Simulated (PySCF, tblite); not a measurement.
Isomers of C8H12F2, one GFN2-xTB conformer each. Single-point energies are computed at PBE0/pcSseg-1 (PySCF, gas phase, no added dispersion term), electronic only.

Question: Rank them by PBE0/pcSseg-1 energy, lowest first (kcal/mol).
A. `[CH2:1]=[C:2]([CH3:3])[C@@H:4]([CH3:5])[C@H:6]1[C@H:7]([F:8])[C@@H:9]1[F:10]` with C1–C2–C4–C5 105°, C2–C4–C6–C7 68°
B. `[F:1][C@@H:2]1[CH2:3][C@@H:4]([CH:5]2[CH2:6][CH2:7]2)[CH2:8][C@@H:9]1[F:10]` with C3–C4–C5–C6 -154°, F1–C2–C3–C4 -90°, C2–C3–C4–C5 -125°, C4–C5–C6–C7 109°, C3–C4–C8–C9 -22°

Answer: B (0.0), A (25.1).

As drawn, the higher has a C=C bond outside aromatic rings, which the lower lacks. GFN2-xTB itself gives, in the same order: 0.0, 28.2. Both levels put the same isomer lowest.

Which frontier levels, dipoles and rotational constants go with these structures?

```json
{"SMILES": "F[C@@H]1C[C@@H](C2CC2)C[C@@H]1F", "HOMO (eV, PBE0/pcSseg-1)": "-8.18", "LUMO (eV)": "1.03", "dipole (D)": "3.13", "A, B, C (MHz)": "2755, 771.7, 668.3"}
{"SMILES": "C=C(C)[C@@H](C)[C@H]1[C@H](F)[C@@H]1F", "HOMO (eV, PBE0/pcSseg-1)": "-7.36", "LUMO (eV)": "0.34", "dipole (D)": "2.60", "A, B, C (MHz)": "1957, 840.3, 697.6"}
```

What happens when harmonic zero-point energies from GFN2-xTB frequencies are added?

| SMILES | ZPE (kcal/mol) | electronic (kcal/mol) | with ZPE (kcal/mol) |
| --- | --- | --- | --- |
| F[C@@H]1C[C@@H](C2CC2)C[C@@H]1F | 115.5 | 0.0 | 0.0 |
| C=C(C)[C@@H](C)[C@H]1[C@H](F)[C@@H]1F | 112.8 | 25.1 | 22.3 |

The zero-point energies span 2.7 kcal/mol. The order is unchanged.

Wall-clock times with 22 atoms in the input: PBE0/pcSseg-1 NMR shielding in PySCF (2 runs), 93 s to 1.7 min each. They ran on one thread of Arm Neoverse N1. The hosts were shared with other jobs.
